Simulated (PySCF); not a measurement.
All values below come from TPSSh-D3(BJ)/def2-TZVP // BP86-D3(BJ)/def2-SVP (PySCF 2.14.0). Gas-phase values, no solvent. One relaxed conformer stands for a flexible species; it need not be the lowest. 

Reference species: [Zn(CH3)2] (neutral, multiplicity 1).

- coordination number: 2
- charge on the central atom (meta-Löwdin): 1.04 e

Changed species: [Zn(N(CH3)2)2] (2 of 2 CH3 replaced by N(CH3)2; the reference has 0 of 2 CH3 replaced by N(CH3)2).

Q: Predict the effect on the coordination number and charge on the central atom (meta-Löwdin).

A: the coordination number is nearly the same; the charge on the central atom (meta-Löwdin) goes up by 0.08 e, to 1.12 e.
